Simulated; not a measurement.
Values are calculated unless marked as measured or tabulated.
Species: Pr3+. Configuration: [Kr] 4d10 4f2 5s2 5p5.5 5d0.5 (fractional occupations, a model configuration). Code: a radial shooting solver on a logarithmic mesh with Libxc functionals. Model: Dirac Kohn-Sham, BP86, spin-unpolarised, spherical densities, finite nucleus; open shells fill j = l - 1/2 first; Fermi nuclear charge, rms radius 4.8919 fm.

Spin-orbit splittings of the eigenvalues, e(l+1/2) - e(l-1/2), with zeta = 2 splitting/(2l+1) and mean radii in bohr:

| shell | occ. | splitting (eV) | zeta (eV) | <r> j=l-1/2 | <r> j=l+1/2 |
|---|---|---|---|---|---|
| 2p | 6 | 482.4 | 321.6 | 0.08604 | 0.09235 |
| 3p | 6 | 95.54 | 63.70 | 0.2617 | 0.2740 |
| 3d | 10 | 20.58 | 8.233 | 0.2452 | 0.2491 |
| 4p | 6 | 20.69 | 13.80 | 0.6387 | 0.6663 |
| 4d | 10 | 3.654 | 1.461 | 0.7172 | 0.7270 |
| 4f | 2 | 0.4038 | 0.1154 | 1.001 | 1.010 |
| 5p | 5.5 | 3.174 | 2.116 | 1.622 | 1.694 |
| 5d | 0.5 | 0.3523 | 0.1409 | 2.249 | 2.277 |
| 6p | 0 | 0.6299 | 0.4199 | 3.793 | 3.934 |

The calculation behind this took 0.2 s of wall time on one thread (processor not recorded).
